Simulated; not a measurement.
A correction line for SPW92/def2-TZVPP: atomisation energy

The atomisation energy (no zero-point term) in kJ/mol of 7 Al-containing molecules: x at SPW92/def2-TZVPP, y at CCSD(T)/CBS estimate. Shapes, held fixed at every level: PBE0-D4/def2-TZVP. Flexible molecules stand in one conformer, not always the lowest. Programs: an electronic-structure code.

```
                                                molecule  x (kJ/mol)  y (kJ/mol)
                                            Al(OH)3(OH2)        4428        3887
                                          AlH(CH3)2(SH2)        4757        4267
                                          AlH(CH3)2(PH3)        5026        4515
C2H8Al2Cl2 (SMILES [CH3][AlH-]1[Cl+][AlH-]([CH3])[Cl+]1)        5286           ?
                                          AlH(CH3)2(NH3)        5363        4812
        C4H7AlO3 (SMILES [CH3][Al-]1([OH])[O]C=CC=[O+]1)        7542        6521
              C4H11AlN2 (SMILES CC1=[N+](C)[AlH2-][N]1C)        7877        6875
```

Task: Fit y = c + s·x to the known rows and predict y for C2H8Al2Cl2.

Result: 
1. Means of the 6 rows: x = 5832.17, y = 5146.2.
2. Σ(Δx)² = 11102563, Σ(Δx·Δy) = 9264848, so the slope is 9264848/11102563 = 0.83448.
3. Intercept: 5146.2 − (0.83448) × 5832.17 = 279.4. The largest residual of the fit is 87.
4. C2H8Al2Cl2: 279.4 + 0.83448 × 5286 = 4690 kJ/mol.

CCSD(T)/CBS estimate gives 4777 kJ/mol, so the prediction is off by -87 kJ/mol, within the largest residual. Uncorrected, SPW92/def2-TZVPP misses it by +509 kJ/mol, and the other rows by 686 on average. The line overshoots: the miss goes from +509 to -87. Left out in turn, the other rows are missed by 70 kJ/mol on average. The CBS estimate extrapolates MP2 from def2-TZVPP and def2-QZVPP and adds CCSD(T) − MP2 in the triple-zeta set, cores frozen.

Time and hardware: 7 of the runs behind this (inputs of 10 to 18 atoms) took 1.1 to 13 s of wall time each (median 1.6 s), on 2 to 4 threads of various AMD EPYC and Arm Neoverse processors (where recorded), plus one NVIDIA H100 GPU for 3 of the runs. Launch command of the longest: `dft run in.yaml --threads 2 --pin off --events-out ev --progress --plain --max-ram 32768MiB --backend cuda --devices 0, --max-vram 18GiB`. Some hosts and some GPUs were shared, so the times are rough. The program was a development build.
